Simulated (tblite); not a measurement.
Compound: C6H3FS2.
Atom-mapped SMILES: `[F:1][c:2]1[cH:3][c:4]2[s:5][cH:6][cH:7][c:8]2[s:9]1` (hydrogens: H10 on C3; H11 on C6; H12 on C7)

All values are computed: GFN2-xTB (tblite) harmonic vibrations without scaling, gas phase. Errors from tens to a few hundred cm⁻¹ against measured bands are possible.

Harmonic wavenumbers (cm⁻¹): 135.0, 197.4, 261.0, 307.6, 390.5, 425.3, 436.6, 460.2, 479.6, 581.9, 597.5, 703.1, 741.7, 775.2, 793.3, 822.9, 830.1, 909.6, 1066.9, 1100.0, 1151.1, 1160.2, 1340.4, 1362.8, 1442.6, 1495.1, 1559.1, 3146.5, 3160.1, 3170.2.

A = 2901, B = 903.2, C = 688.8 MHz; mass 157.966 u (most abundant isotopes); point group Cs, symmetry number 1.

Q: What is the zero-point energy?

A: Half the sum of the wavenumbers: 15502 cm⁻¹ = 185.44 kJ/mol.

Q: Give the ideal-gas entropy at 200 K and 1 bar in the rigid-rotor, harmonic-oscillator model (classical rotation).

A: Translation 163.69, rotation 118.73, vibration 32.89: S = 315.3 J/(mol K).

Q: And Cp and H(200 K) − H(0)?

A: Cp = 90.92 J/(mol K), of which vibrations give 57.67 (their classical limit is 30 R = 249.4); H(200 K) − H(0) = 11.04 kJ/mol without the zero-point energy, 4.39 from vibrations.

Q: Blend soft modes into free rotors: weight 1/[1 + (100 cm⁻¹/ν̃)⁴] for the oscillator and the rest for a rotor with moment μB/(μ + B), μ = h/(8π²ν), B = 10⁻⁴⁴ kg m². What vibrational entropy results?

A: 33.12 J/(mol K) in place of 32.89, which changes −T·S at 200 K by -0.05 kJ/mol.

Q: How do the functions run with temperature in this model?

A: 
| T (K) | S (J/(mol K)) | Cp (J/(mol K)) | H − H(0) (kJ/mol) | G − H(0) (kJ/mol) | ln q(vib) |
| --- | --- | --- | --- | --- | --- |
| 100 | 267.5 | 52.2 | 3.92 | -22.83 | 0.26 |
| 300 | 359.3 | 127.5 | 22.01 | -85.77 | 2.80 |
| 500 | 437.9 | 180.1 | 53.23 | -165.70 | 6.23 |
| 800 | 532.6 | 221.0 | 114.17 | -311.90 | 11.38 |
| 1000 | 583.7 | 236.2 | 159.99 | -423.66 | 14.55 |

q(vib) and H(0) count from the zero-point level.

Hindered rotation and anharmonicity are outside this model.

The GFN2-xTB harmonic vibrations run behind this (12 atoms in its input) took 0.7 s of wall time on one thread of Arm Neoverse N1, with a peak memory of 0.18 GiB. The host was shared with other jobs.
